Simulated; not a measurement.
Reaction (cleavage of the Si–Zn bond): `N[CH2][Zn][SiH3]` + `[OH][SnH]([F])[F]` → `[F][SnH]([F])[O][SiH3]` + `N[CH2][ZnH]`

Gas-phase electronic energies from the program, PBE0-D4/def2-TZVP geometries. CCSD(T)/CBS is the MP2 limit (def2-TZVPP, def2-QZVPP) plus CCSD(T) − MP2 in def2-TZVPP, frozen cores. Functionals use def2-TZVPP. HSE06 is defined as in plane-wave codes. Elements past krypton have def2 core potentials. For Sn outer-core shells are correlated without core-valence functions, which leaves a few kJ/mol of doubt a bond. Scalar relativity is left out up to krypton. Each species was taken in one conformer, which may not be the lowest.

`N[CH2][Zn][SiH3]`:

```xyz
11

N    -2.154    0.645    1.170
C    -0.988    1.353    0.614
Zn    0.418    0.212   -0.202
Si    1.999   -1.315   -1.138
H    -2.624    0.100    0.458
H    -1.876   -0.006    1.893
H    -0.553    1.963    1.411
H    -1.351    2.076   -0.122
H     1.415   -2.138   -2.238
H     2.531   -2.277   -0.127
H     3.182   -0.612   -1.718
```

`[OH][SnH]([F])[F]`:

```xyz
6

O    -1.017   -0.194    1.147
Sn    0.340   -0.232   -0.224
F     1.492    1.255    0.070
F    -0.499    0.220   -1.871
H    -1.500    0.636    1.191
H     1.183   -1.685   -0.313
```

`[F][SnH]([F])[O][SiH3]`:

Cartesian coordinates in Å:
```
F -2.010 -1.619 -0.230
Sn -1.538 -0.002 0.648
F -0.889 -0.575 2.339
O -0.031 0.709 -0.298
Si 1.484 0.213 -0.713
H -2.837 1.057 0.782
H 1.721 -1.185 -0.267
H 1.624 0.292 -2.189
H 2.478 1.111 -0.073
```

`N[CH2][ZnH]`:

```xyz
8

N    -0.979    0.574    0.508
C    -0.027    0.145   -0.522
Zn    1.153   -1.257    0.180
H    -0.505    1.035    1.273
H    -1.642    1.245    0.137
H     0.535    0.965   -0.994
H    -0.594   -0.332   -1.330
H     2.060   -2.374    0.747
```

```csv
level,ΔE (kcal/mol),difference from CCSD(T)/CBS
LDA (SPW92),-12.5,7.0
BLYP-D4,-16.1,3.4
B97M-V,-18.9,0.6
r2SCANh-D4,-17.4,2.1
HSE06-D4,-14.8,4.7
BHLYP-D4,-22.3,-2.8
B2PLYP,-19.4,0.1
revPBE,-10.7,8.8
BLYP,-14.7,4.8
r2SCAN,-16.6,2.9
PBE0,-14.3,5.2
r2SCANh,-17.3,2.2
HF/def2-SVP,-23.3,-3.8
MP2/def2-SVP,-19.6,-0.1
SCS-MP2/def2-TZVPP,-22.7,-3.2
CCSD/def2-TZVPP,-21.0,-1.5
CCSD(T)/CBS,-19.5,0
```

Largest T1 diagnostic among the species: 0.015.

From PBE to PBE0 (25 % exact exchange), in def2-TZVPP and without D4, ΔE moves by −3.2 kcal/mol. At CCSD(T), def2-SVP lies +1.5 kcal/mol from the extrapolated value and def2-TZVPP −0.6 kcal/mol. In def2-TZVPP, CCSD(T) changes the Hartree–Fock value by +6.0 kcal/mol (the triples alone add +0.9 kcal/mol) and MP2 by +4.6 kcal/mol.

Wall times of runs on species here (6 to 11 atoms): BLYP-D4/def2-TZVPP single point (4 runs), 1.1 to 2.1 s each; BHLYP-D4/def2-TZVPP single point (4 runs), 1.7 to 3.3 s each; r2SCANh-D4/def2-TZVPP single point (4 runs), 2.4 to 5.5 s each; B97M-V/def2-TZVPP single point (4 runs), 3.4 to 11 s each; PBE0-D4/def2-TZVP relaxation (4 runs), 21 to 55 s each; CCSD(T)/def2-TZVPP single point (2 runs), 90 s each. They ran on 2 to 4 threads of Arm Neoverse V2 or Intel Xeon Platinum 8259CL (where recorded). Some hosts were shared with other jobs. The program was a development build.
